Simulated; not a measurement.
Reactions of ClH5OSSi2, SMILES `[SiH3]O[SiH](S)Cl`.

Calculated with an electronic-structure code (gas phase, PBE0-D4/def2-TZVP geometries, no zero-point term in ΔE). CBS: MP2 limit from def2 TZ/QZ plus the TZ coupled-cluster correction, frozen cores. This one scheme is used for every species. DFT in def2-TZVPP. For Br, Ge outer-core shells are correlated without core-valence functions, which leaves a few kJ/mol of doubt a bond. Scalar relativity is left out up to krypton. One conformer a species, not always the lowest.

| reaction | HF/CBS(def2) (kJ/mol) | B2PLYP (kJ/mol) |
| --- | --- | --- |
| `[SiH3]O[SiH](S)Cl` + `[SiH3][SiH]1BC1` → `[SiH3][Si]1([SiH3])BC1` + `O[SiH](S)Cl` | 119 | 90 |
| `[SiH3]O[SiH](S)Cl` + `C=O` → `O=C[SiH](Cl)O[SiH3]` + H₂S | 78 | 75 |
| `[SiH3]O[SiH](S)Cl` + BH₃ → `B[SiH](Cl)O[SiH3]` + H₂S | 83 | 81 |
| `[SiH3]O[SiH](S)Cl` + HCl → `[SiH3]O[SiH](Cl)Cl` + H₂S | -54 | -45 |
| `[SiH3]O[SiH](S)Cl` → HCl + `[SiH3]O[Si]S` | 253 | 239 |
| `[SiH3]O[SiH](S)Cl` + `BO` → `BO[SiH](S)Cl` + silanol | 28 | 29 |
| `[SiH3]O[SiH](S)Cl` + `CN[SiH2][AlH2]` → `CN[SiH](S)Cl` + `[AlH2][SiH2]O[SiH3]` | -12 | -11 |
| `[SiH3]O[SiH](S)Cl` + `O[SiH](Br)O[SiH3]` → `[SiH3]O[SiH](Br)O[SiH3]` + `O[SiH](S)Cl` | -2 | -2 |
| `[SiH3]O[SiH](S)Cl` + `[GeH3][SiH2][GeH2][GeH3]` → `[SiH3][GeH2][SiH2][GeH2][GeH3]` + `O[SiH](S)Cl` | 113 | 83 |
| `[SiH3]O[SiH](S)Cl` + H₂ → `[SiH3]O[SiH2]S` + HCl | 69 | 81 |

(1) Give the CCSD(T)/CBS values in the same order. (An estimate is asked.)

Largest T1 diagnostic: 0.015, for `C=O`.

Answers

(1) Computed: 86, 76, 83, -42, 251, 30, -10, -3, 76, 85 kJ/mol.

Wall times of runs on species here (2 to 17 atoms): PBE0-D4/def2-TZVPP single point (24 runs), 0.05 to 5.5 s each on 2 to 4 threads, plus one NVIDIA H100 GPU for 3 of the runs; PBE0-D4/def2-TZVP vibrational analysis (16 runs), 0.15 s to 5.2 min each on 2 to 4 threads, plus one NVIDIA H100 GPU for one of the runs. They ran on various AMD EPYC, Arm Neoverse and Intel Xeon processors (where recorded). Some hosts and some GPUs were shared, and the program was a development build.
